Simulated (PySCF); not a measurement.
Method: PBE-D3(BJ)/def2-TZVP // TPSSh-D3(BJ)/def2-TZVP (PySCF). Isolated molecules, 0 K electronic values unless said otherwise. One relaxed conformer stands for a flexible species; it need not be the lowest. Excitations are Tamm–Dancoff values on a coarser integration grid. The basis has no diffuse functions, so Rydberg states are missing or too high.

Reference species (SMILES): `[H]/[O+]=C\C(C)C` (C–C–C–O torsion 119°) (charge +1, multiplicity 1).

- T1 excitation (TDA) = 4.27 eV
- S1–T1 gap (TDA) = 0.33 eV
- LUMO = -9.24 eV
- S1 oscillator strength = 0.002

Changed species: `[H]/[O+]=C/N` (X = amino, proton added; the reference has X = isopropyl, proton added).

### Question
What does the change do to the T1 excitation (TDA), S1–T1 gap (TDA), LUMO and S1 oscillator strength?

### Answer
the T1 excitation (TDA) increases by 1.10 eV, to 5.37 eV; the S1–T1 gap (TDA) rises by 2.22 eV, to 2.55 eV; the LUMO rises by 0.95 eV, to -8.29 eV; the S1 oscillator strength stays essentially unchanged.
